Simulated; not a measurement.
Calculated with an electronic-structure code (gas phase, PBE0-D4/def2-TZVP geometries, no zero-point term in ΔE). CCSD(T)/CBS is the MP2 limit (def2-TZVPP, def2-QZVPP) plus CCSD(T) − MP2 in def2-TZVPP, frozen cores. DFT in def2-TZVPP. For Ge outer-core shells are correlated without core-valence functions, which leaves a few kJ/mol of doubt a bond. Scalar relativity is left out up to krypton. Each species was taken in one conformer, which may not be the lowest.

`CN([SiH3])[SiH2]O` + `[CH3][Al]([F])[GeH3]` → `CN([SiH2]O)[SiH2]F` + `[CH3][AlH][GeH3]`  (redistribution)

`CN([SiH3])[SiH2]O`:

Cartesian coordinates in Å:
```
C -0.039 1.447 0.600
N 0.193 0.060 0.205
Si 1.783 -0.308 -0.371
Si -1.131 -1.034 0.146
O -2.011 -1.028 -1.247
H -0.973 1.536 1.162
H -0.099 2.122 -0.262
H 0.764 1.809 1.251
H 2.787 0.019 0.680
H 1.837 -1.752 -0.707
H 2.130 0.498 -1.575
H -0.602 -2.410 0.238
H -2.024 -0.660 1.278
H -2.614 -0.300 -1.399
```

`[CH3][Al]([F])[GeH3]`:

Cartesian coordinates in Å:
```
C 1.145 -1.457 -0.721
Al -0.494 -0.558 -0.200
F -1.917 -1.373 -0.431
Ge -0.740 1.694 0.789
H 1.112 -1.735 -1.779
H 1.270 -2.386 -0.155
H 2.031 -0.840 -0.558
H -1.600 2.616 -0.098
H -1.424 1.641 2.168
H 0.617 2.398 0.985
```

`CN([SiH2]O)[SiH2]F`:

Cartesian coordinates in Å:
```
C -0.734 0.735 -1.201
N -0.203 0.218 0.065
Si -0.302 -1.490 0.306
O 0.558 -2.363 -0.791
Si 0.612 1.300 1.103
F 2.090 1.642 0.580
H -1.663 0.221 -1.465
H -0.030 0.603 -2.027
H -0.962 1.801 -1.116
H -1.696 -1.932 0.078
H 0.166 -1.739 1.692
H 1.513 -2.274 -0.782
H -0.110 2.594 1.122
H 0.762 0.683 2.437
```

`[CH3][AlH][GeH3]`:

```xyz
10

C    -0.899    1.085    1.337
Al    0.617    0.628    0.197
Ge    0.502   -1.321   -1.335
H    -1.115    0.263    2.029
H    -0.736    1.989    1.926
H    -1.806    1.224    0.740
H     1.959    1.484    0.226
H     0.719   -0.912   -2.808
H    -0.841   -2.078   -1.287
H     1.599   -2.362   -1.024
```

```tsv
level	ΔE (kJ/mol)
ωB97X-V	37.9
MP2/def2-TZVPP	40.7
SCS-MP2/def2-TZVPP	39.2
HF/def2-QZVPP	32.3
```

Task: What does CCSD(T)/CBS give? (Best estimate.)

Result: The calculation gave: +39.1 kJ/mol. The listed levels differ from it by -1.2, 1.6, 0.1, -6.8 kJ/mol.

Largest T1 diagnostic among the species: 0.012.

In def2-TZVPP, CCSD(T) changes the Hartree–Fock value by +7.0 kJ/mol (the triples alone add +0.7 kJ/mol) and MP2 changes it by +8.7 kJ/mol.

CCSD(T)/CBS has its own doubt, a few kJ/mol and more with outer-core shells, so smaller differences from it don't rank the levels.

Wall-clock times of runs on species here (10 to 14 atoms): PBE0-D4/def2-TZVPP single point (4 runs), 2.4 to 10 s each on 2 to 4 threads, plus one NVIDIA H100 GPU for 2 of the runs; MP2/def2-QZVPP single point (4 runs), 7 to 19 s each on 2 to 4 threads, plus one NVIDIA H100 GPU for 2 of the runs; PBE0-D4/def2-TZVP relaxation (4 runs), 15 s to 1.9 min each on 2 to 4 threads, plus one NVIDIA H100 GPU for 2 of the runs; PBE0-D4/def2-TZVP vibrational analysis (3 runs), 93 s to 2.9 min each on 2 to 4 threads, plus one NVIDIA H100 GPU for one of the runs. They ran on AMD EPYC 7R13 or Arm Neoverse V2 (where recorded). Some hosts and some GPUs were shared, and the program was a development build.
